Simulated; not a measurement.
All-electron atom: Th II in [Hg] 6p5 6d2 7s2 (not the ground configuration).

All-electron calculation, scalar-relativistic Kohn-Sham, SOGGA, spin-polarised, spherical densities, finite nucleus; open shells are filled with parallel spins first (spin-orbit coupling, left out, can overturn this in heavy ions); Fermi nuclear charge, rms radius 5.7848 fm. Program: a radial shooting solver on a logarithmic mesh with Libxc functionals.

Energy parts (hartree):
| part | energy |
|---|---|
| total | -26425.2375 |
| kinetic | 30764.8329 |
| electron-nucleus | -66583.9819 |
| Hartree | 9839.6250 |
| exchange-correlation | -445.7135 |

Orbitals (lengths in bohr, moments of r in powers of bohr):
orbital  occ.  eigenvalue (hartree)   <1/r>
1s up       1             -4038.181   117.9
1s down     1             -4038.179   117.9
2s up       1             -749.2343   27.77
2s down     1             -749.2322   27.77
2p up       3             -627.6218   23.48
2p down     3             -627.6195   23.48
3s up       1             -188.0699   10.26
3s down     1             -188.0683   10.26
3p up       3             -154.0935   9.043
3p down     3             -154.0918   9.043
3d up       5             -123.4856   8.412
3d down     5             -123.4836   8.412
4s up       1             -47.55059   4.468
4s down     1             -47.54787   4.468
4p up       3             -36.43364   3.953
4p down     3             -36.43086   3.953
4d up       5             -24.86776   3.570
4d down     5             -24.86461   3.570
4f up       7             -12.48178   3.221
4f down     7             -12.47842   3.221
5s up       1             -10.76735   1.995
5s down     1             -10.75932   1.995
5p up       3              -7.37405   1.726
5p down     3              -7.36624   1.726
5d up       5              -3.71083   1.421
5d down     5              -3.70063   1.424
6s up       1              -2.04569  0.8611
6s down     1              -2.00225  0.8689
6p up       3              -1.20532  0.6996
6p down     2              -1.14718  0.7052
6d up       2              -0.40373  0.4695
6d down     0              -0.34699  0.4558
7s up       1              -0.40034  0.3549
7s down     1              -0.36470  0.3406

The highest occupied level is 7s down at -9.924 eV. The spin density at the nucleus is -5.26 e/bohr^3 (1s -1.26, 2s -0.27, 3s 0.36, 4s 0.63, 5s 0.49, 6s -27.18, 7s 21.97). Spin moment in Bohr magnetons: 3. The density falls to 0.001 e/bohr^3 at r = 5.08 bohr. The electron density at the nucleus is 5.719e+06 e/bohr^3 (large components only).

The run behind this took 0.27 s of wall time on one thread (processor not recorded).
